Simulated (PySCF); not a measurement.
Al(Cl)(F)(OSiH3) (AlClFH3OSi), SMILES [Cl][Al]([F])[O][SiH3]. Atoms are numbered in the order given.

```xyz
8

Al    -0.0683     0.5264     0.5313
Cl     1.2674     1.9885    -0.1092
F     -0.9153     0.8001     1.9260
O     -0.2944    -0.8937    -0.3246
Si    -0.5771    -2.3176    -1.1211
H     -1.8762    -2.8998    -0.6796
H      0.5187    -3.2829    -0.8228
H     -0.6284    -2.0697    -2.5898
```

Coordinates come from a B3LYP-D3(BJ)/def2-SVP optimisation. The structure was generated by enumeration; whether it is a known compound was not checked. One conformer was computed; it need not be the lowest.

Method: PBE/def2-TZVP in PySCF.

ESP charges are fitted to the potential on shells at 1.4 to 2.0 van der Waals radii. Atomic charges (e):

```json
[
 {"atom": "Al1", "Löwdin": "-0.41", "IAO": "1.30", "ESP fit": "0.93", "meta-Löwdin": "1.20", "Mulliken": "0.58"},
 {"atom": "Cl2", "Löwdin": "0.34", "IAO": "-0.33", "ESP fit": "-0.27", "meta-Löwdin": "-0.29", "Mulliken": "-0.21"},
 {"atom": "F3", "Löwdin": "0.01", "IAO": "-0.54", "ESP fit": "-0.38", "meta-Löwdin": "-0.51", "Mulliken": "-0.29"},
 {"atom": "O4", "Löwdin": "0.03", "IAO": "-0.88", "ESP fit": "-0.41", "meta-Löwdin": "-0.81", "Mulliken": "-0.21"},
 {"atom": "Si5", "Löwdin": "0.15", "IAO": "0.84", "ESP fit": "0.30", "meta-Löwdin": "0.71", "Mulliken": "0.22"},
 {"atom": "H6", "Löwdin": "-0.04", "IAO": "-0.13", "ESP fit": "-0.05", "meta-Löwdin": "-0.10", "Mulliken": "-0.03"},
 {"atom": "H7", "Löwdin": "-0.04", "IAO": "-0.13", "ESP fit": "-0.06", "meta-Löwdin": "-0.10", "Mulliken": "-0.03"},
 {"atom": "H8", "Löwdin": "-0.04", "IAO": "-0.13", "ESP fit": "-0.07", "meta-Löwdin": "-0.10", "Mulliken": "-0.03"}
]
```
